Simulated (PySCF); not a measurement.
From r²SCAN to CCSD(T): MCs along the halogens

r²SCAN and CCSD(T) in PySCF with def2-SVP on every atom (core potentials on I, Cs, At), for the lowest determinant that a PBE0 search found; no spin–orbit coupling.

```tsv
molecule	state (unpaired electrons)	r²SCAN Re (Å)	r²SCAN ωe (cm⁻¹)	r²SCAN De (eV)	CCSD(T) Re (Å)	CCSD(T) ωe (cm⁻¹)	CCSD(T) De (eV)
CsF	singlet (closed shell)	2.407	368	4.79	2.425	367	4.18
CsBr	singlet (closed shell)	3.146	152	4.09	3.172	153	3.59
CsI	singlet (closed shell)	3.403	117	3.62	3.433	117	3.16
CsAt	singlet (closed shell)	3.494	99.6	3.34	?	?	?
```

Problem. Estimate the CCSD(T) values of CsAt by adding the mean shift from r²SCAN to CCSD(T) of the other rows, and compare with the calculation.

Solution. The mean shifts are +2.5 pm, +0 cm⁻¹ and -0.52 eV, which give 3.519 Å, 99.6 cm⁻¹ and 2.82 eV. CCSD(T)/def2-SVP gives Re = 3.527 Å, ωe = 100 cm⁻¹, De = 2.99 eV.

Problem. What are the mean differences of r²SCAN from CCSD(T) over the whole series?

Solution. Re -2.7 pm, ωe -0 cm⁻¹, De +0.48 eV.

In a basis of this size CCSD(T) is itself not converged; it tends to give bonds that are too long and too weak.

Correlated steps freeze the inner cores (1 to 9 orbitals); shallow outer-core shells are correlated. Correlated levels converge slowly with the basis: in double zeta they bind strong bonds too weakly, by up to about 1 eV, and carry superposition errors of some tenths. Spin–orbit coupling is left out, which matters for elements this heavy, above all for dissociation energies. Where the molecule has an RHF reference, its open-shell atoms are computed with UHF.
